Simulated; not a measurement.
The numbers below are computed, except where a source is named.
Li2+, 1 electrons, occupied as 1s1.

Code: a radial shooting solver on a logarithmic mesh with Libxc functionals. Model: non-relativistic Kohn-Sham, PBE, spin-polarised, spherical densities, point nucleus; open shells are filled with parallel spins first.

Energy parts (hartree):
part                    energy
total                 -4.48729
kinetic                4.48115
electron-nucleus      -8.98043
Hartree                0.93137
exchange-correlation  -0.91939

Orbitals (lengths in bohr, moments of r in powers of bohr):
| orbital | occ. | eigenvalue (hartree) | <1/r> |
|---|---|---|---|
| 1s up | 1 | -3.81006 | 2.993 |

The highest occupied level is 1s up at -103.68 eV. The spin density at the nucleus is 8.701 e/bohr^3 (1s 8.701), a Fermi contact field of 456 T. Spin moment in Bohr magnetons: 1. The electron density at the nucleus is 8.701 e/bohr^3. For comparison, the ionisation energy in NIST's Atomic Spectra Database is 122.45 eV (theoretical). In exact Kohn-Sham theory the highest level is minus the ionisation energy, but local and semilocal functionals leave it too shallow, through self-interaction and a potential that decays too fast; potentials with the right tail come closer.

Run time: the run behind this took 0.03 s (wall time) on one thread (processor not recorded).
